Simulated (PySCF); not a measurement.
Spectrum to structure. Method used: TDDFT PBE0/def2-SVPD, vertical, gas phase, core orbitals frozen in the response (PySCF). Geometries: PBE0-D3(BJ)/def2-SVP, one conformer each.

```csv
state,ν̃ (cm⁻¹),f,"main configurations (H = HOMO, L = LUMO)"
S1,31140,0.415,H→L (96%)
S2,34440,0.0003,"H-1→L (68%), H-2→L (21%), H-3→L (8%)"
S3,35260,0.0000,"H-2→L (57%), H-1→L (28%), H-3→L (12%)"
S4,40630,0.033,"H-3→L (58%), H→L+1 (25%), H-2→L (15%)"
S5,43310,0.0050,H→L+2 (84%)
S6,45390,0.242,"H→L+1 (59%), H-3→L (12%), H-4→L (8%)"
S7,47580,0.0010,"H→L+4 (58%), H→L+3 (29%)"
S8,47810,0.0009,"H→L+3 (56%), H→L+4 (18%)"
S9,50860,0.0011,"H-2→L+1 (49%), H-1→L+1 (32%), H-3→L+1 (16%)"
S10,52520,0.0035,"H-1→L+1 (55%), H-2→L+1 (25%)"
```

Orbital energies (eV): HOMO-3 -7.76, HOMO-2 -7.71, HOMO-1 -7.51, HOMO -6.15, LUMO -1.85, LUMO+1 0.05, LUMO+2 0.51.

**Question.** Which candidate is it? All have the formula C11H12.
A. `c1(C)cc(C#C)c(cc1)CC`
B. `C=CC#C/C=C\C#CC(C)C`
C. `CC1=Cc2ccccc2CC1`

**Answer.** B. Its S1, at 3.86 eV, is the lowest among the candidates; the nearest of the others has S1 at 4.62 eV. S1 is HOMO→LUMO (96%). Löwdin shares by element: HOMO carbon 52% or more (atoms not listed hold the other 48%); LUMO carbon 57% or more (atoms not listed hold the other 43%). At the same level the other candidates give, for their lowest levels:
- `C#Cc1cc(C)ccc1CC`: 4.81 eV (f 0.046); 5.13 eV (f 0.195); 5.42 eV (f 0.002); 5.99 eV (f 0.447); 6.11 eV (f 0.000); T1 3.42 eV; HOMO -6.63, LUMO -1.01 eV
- `CC1=Cc2ccccc2CC1`: 4.62 eV (f 0.283); 4.75 eV (f 0.013); 5.68 eV (f 0.256); 5.76 eV (f 0.026); 6.25 eV (f 0.030); T1 3.05 eV; HOMO -6.02, LUMO -0.77 eV
Triplets come from the Tamm–Dancoff approximation.

Time and hardware: 3 timed runs behind this (TDDFT PBE0/def2-SVPD; inputs of 23 atoms) needed 82 s to 3.3 min of wall time each, on 2 threads of Intel Xeon Platinum 8259CL or Intel Xeon at 2.5 GHz. The hosts were shared, so the times are rough.
